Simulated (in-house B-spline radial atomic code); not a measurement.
Whole-atom quantities along the 100-electron series, configuration [Rn] 5f14. Breit and QED terms are first order and not part of the total energy; the density at the nucleus is averaged over the nuclear charge. Computed with an all-electron radial atomic-structure program (B-spline basis): Dirac-Hartree-Fock, average of the configuration, finite nuclei.

For ions that NIST doesn't list, the configuration is carried over from the isoelectronic series.

```json
{"ion": "Cn12+", "Z": "112", "E/Z² (Eh)": "-3.7701", "Σ<r²> (bohr²)": "26.274", "n(0)/Z³ (bohr⁻³)": "20.613", "Lamb diamagnetic shielding (ppm)": "20651.2", "repulsion over attraction": "0.11897", "Breit energy (eV)": "2099.67", "vacuum polarisation (eV)": "-789.7", "Dirac less non-relativistic energy (Eh)": "-6391.08"}
{"ion": "Fl14+", "Z": "114", "E/Z² (Eh)": "?", "Σ<r²> (bohr²)": "?", "n(0)/Z³ (bohr⁻³)": "?", "Lamb diamagnetic shielding (ppm)": "?", "repulsion over attraction": "?", "Breit energy (eV)": "?", "vacuum polarisation (eV)": "?", "Dirac less non-relativistic energy (Eh)": "?"}
{"ion": "Mc15+", "Z": "115", "E/Z² (Eh)": "?", "Σ<r²> (bohr²)": "?", "n(0)/Z³ (bohr⁻³)": "?", "Lamb diamagnetic shielding (ppm)": "?", "repulsion over attraction": "?", "Breit energy (eV)": "?", "vacuum polarisation (eV)": "?", "Dirac less non-relativistic energy (Eh)": "?"}
{"ion": "Lv16+", "Z": "116", "E/Z² (Eh)": "-3.8744", "Σ<r²> (bohr²)": "21.866", "n(0)/Z³ (bohr⁻³)": "26.439", "Lamb diamagnetic shielding (ppm)": "22418.1", "repulsion over attraction": "0.113", "Breit energy (eV)": "2424.44", "vacuum polarisation (eV)": "-1037.07", "Dirac less non-relativistic energy (Eh)": "-7719.37"}
{"ion": "Ts17+", "Z": "117", "E/Z² (Eh)": "-3.9016", "Σ<r²> (bohr²)": "20.956", "n(0)/Z³ (bohr⁻³)": "28.217", "Lamb diamagnetic shielding (ppm)": "22896.7", "repulsion over attraction": "0.11145", "Breit energy (eV)": "2513.29", "vacuum polarisation (eV)": "-1111.7", "Dirac less non-relativistic energy (Eh)": "-8091.58"}
{"ion": "Og18+", "Z": "118", "E/Z² (Eh)": "-3.9293", "Σ<r²> (bohr²)": "20.106", "n(0)/Z³ (bohr⁻³)": "30.136", "Lamb diamagnetic shielding (ppm)": "23392", "repulsion over attraction": "0.10989", "Breit energy (eV)": "2605.51", "vacuum polarisation (eV)": "-1192.31", "Dirac less non-relativistic energy (Eh)": "-8481.47"}
```

(1) Fill in the row of Fl14+.

(2) Fill in the row of Mc15+.

(3) With what power of Z does the column «vacuum polarisation (eV)» change over this range?

Answers

(1) E/Z² (Eh): -3.8214; Σ<r²> (bohr²): 23.898; n(0)/Z³ (bohr⁻³): 23.289; Lamb diamagnetic shielding (ppm): 21507; repulsion over attraction: 0.11602; Breit energy (eV): 2256.23; vacuum polarisation (eV): -904.01; Dirac less non-relativistic energy (Eh): -7024.72.

(2) E/Z² (Eh): -3.8478; Σ<r²> (bohr²): 22.844; n(0)/Z³ (bohr⁻³): 24.844; Lamb diamagnetic shielding (ppm): 21955.9; repulsion over attraction: 0.11452; Breit energy (eV): 2338.87; vacuum polarisation (eV): -968.31; Dirac less non-relativistic energy (Eh): -7364.48.

(3) A fit of the logarithm of its size against log Z from Z = 112 to 118 has slope 7.89.

Cost: 12 timed runs behind this needed 0.08 to 1.8 s of wall time each (median 0.7 s), on one thread (processor not recorded).
